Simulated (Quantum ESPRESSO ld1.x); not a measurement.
Results of a calculation; reference values are marked as such.
Question: These are the eigenvalues of the occupied orbitals of an atom or ion with whole-number occupations (eV). Level of theory: Dirac Kohn-Sham, LDA (Slater exchange, VWN5 correlation), spin-unpolarised, spherical densities, point nucleus (ld1.x of Quantum ESPRESSO 7.5).

| orbital | eigenvalue |
|---|---|
| 1s1/2 | -153763 |
| 2s1/2 | -30058.8 |
| 2p1/2 | -29068.7 |
| 2p3/2 | -22229.7 |
| 3s1/2 | -7865.80 |
| 3p1/2 | -7419.93 |
| 3p3/2 | -5797.84 |
| 3d3/2 | -5132.26 |
| 3d5/2 | -4828.92 |
| 4s1/2 | -2147.46 |
| 4p1/2 | -1941.14 |
| 4p3/2 | -1494.71 |
| 4d3/2 | -1179.94 |
| 4d5/2 | -1102.39 |
| 4f5/2 | -687.194 |
| 4f7/2 | -665.269 |
| 5s1/2 | -522.721 |
| 5p1/2 | -436.290 |
| 5p3/2 | -316.943 |
| 5d3/2 | -193.404 |
| 5d5/2 | -176.009 |
| 6s1/2 | -96.7643 |
| 6p1/2 | -70.4671 |
| 6p3/2 | -51.5853 |
| 5f5/2 | -38.9448 |
| 5f7/2 | -36.2693 |

Which element is it, and in what charge state? The configuration may be excited. Open shells, if any, fill j = l - 1/2 first.

Answer: Z = 103, lawrencium, charge +3: Lr3+ in [Rn] 5f14. The list shows which subshells hold electrons but not how many an open one holds; the 1s level, -5650.7 hartree, gives Z - s = 106.3 by -(Z - s)^2/2, which with screening and relativity narrows Z to a few neighbours, and the depths of the outer levels then fix element, charge and occupations together.

Timing: the calculation behind this took 0.89 s of wall time on one thread (processor not recorded).
